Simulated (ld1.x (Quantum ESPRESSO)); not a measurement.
**U (Z = 92): variants of one TM potential**

Base potential:

* Element: uranium (U)
* Generator: ld1.x (Quantum ESPRESSO) 7.5
* Type: norm-conserving Troullier–Martins (Kleinman–Bylander form)
* Functional: PBE
* Relativity: fully relativistic
* Frozen core: [Xe] 4f14 5d10 6s2
* Valence charge: 12
* Reference configuration: 5f3 6p6 6d2 7s1 7p0
* Partial waves: 6p (bound): rc 2.55 bohr; 6d (bound): rc 2.95 bohr; 5f (bound): rc 1.25 bohr; 7s (bound): rc 2.80 bohr
* Local potential: the s channel
* Core correction: none

Open shells are filled in proportion to 2j + 1 (rel_dist='average').

All-electron outer shells of the reference configuration (PBE, scalar-relativistic, ld1.x):

| shell | level (eV) | outermost node (bohr) | outermost maximum (bohr) |
| --- | --- | --- | --- |
| 5d | -98.17 | 0.43 | 0.80 |
| 6s | -47.00 | 0.78 | 1.35 |
| 6p | -22.46 | 0.89 | 1.61 |
| 7s | -3.91 | 1.75 | 3.50 |
| 5f | -2.55 | 0.44 | 1.05 |
| 6d | -1.87 | 1.07 | 2.44 |
| 7p | -1.03 | 2.23 | 5.16 |

Cutoffs, loose and tight: the cutoffs (Ry, on a coarse ladder) from which the occupation-weighted sum of valence levels, in a spherical-Bessel basis at the reference potential, stays within 10 and 1 mRy of its value at 400 Ry. They do not see the model core or the augmentation charge, which bear on the density cutoff. Test errors are all-electron minus pseudo excitation energies from the reference, over the configurations 5f3 6p6 6d1 7s2 7p0; 5f3 6p6 6d1 7s1 7p0; 5f3 6p6 6d1 7s0 7p0; 5f3 6p6 6d1 7s1 7p1; 5f3 6p6 6d1 7s0 7p1; 5f4 6p6 6d0 7s2 7p0; 5f2 6p6 6d2 7s2 7p0. A dash means not determined; rows that change the core or the reference have their own tests. The largest error is taken over the tests solved by every variant that gives reliable tests at all: 5f3 6p6 6d1 7s0 7p0; 5f3 6p6 6d1 7s0 7p1; 5f3 6p6 6d1 7s1 7p0; 5f3 6p6 6d1 7s1 7p1; 5f3 6p6 6d1 7s2 7p0.

A true bound ghost makes a file unfit for plane-wave use even where its test errors are small: the radial tests pick states by their node count and pass the ghost by. Where a test does run into it, the solver fails or the error is huge.

Cutoffs are not given where the Bessel-basis levels miss the radial ones by over 6 mRy, ghosts where they miss by over 20 mRy; a channel whose overlap is not positive is not tested.

```tsv
change	outcome	bound ghosts	largest test error (meV)
base	generated	none	-435
wave 7s (bound): rc 2.80 bohr becomes 7s (bound): rc 1.90 bohr	failed: run_pseudo: Errors in PS-KS equation	–	–
wave 6d (bound): rc 2.95 bohr becomes 6d (bound): rc 4.42 bohr	generated	none	-429
core [Xe] 4f14 5d10, valence charge 14; reference 5f3 6s2 6p6 6d1 7s2 7p0; waves now 6s (bound): rc 1.70 bohr; 6p (bound): rc 1.75 bohr; 6d (bound): rc 3.65 bohr; 5f (bound): rc 0.40 bohr; local potential all-electron potential smoothed inside 0.70 bohr (lloc = -1)	failed: run_pseudo: Errors in PS-KS equation	–	–
wave 5f (bound): rc 1.25 bohr becomes 5f (bound): rc 1.34 bohr	generated	none	-435
wave 6p (bound): rc 2.55 bohr becomes 6p (bound): rc 1.60 bohr	generated	none	-443
```

Task: What comes out with this change to the base: local potential the d channel?

Result: outcome: generated, misses its reference levels by 0.28 eV; bound ghosts: s; largest test error (meV): +99.

Time and hardware: 7 timed runs behind this (2 unconverged or failed) lasted 1.3 to 4.4 s of wall time each (median 3.7 s), on one thread (processor not recorded).
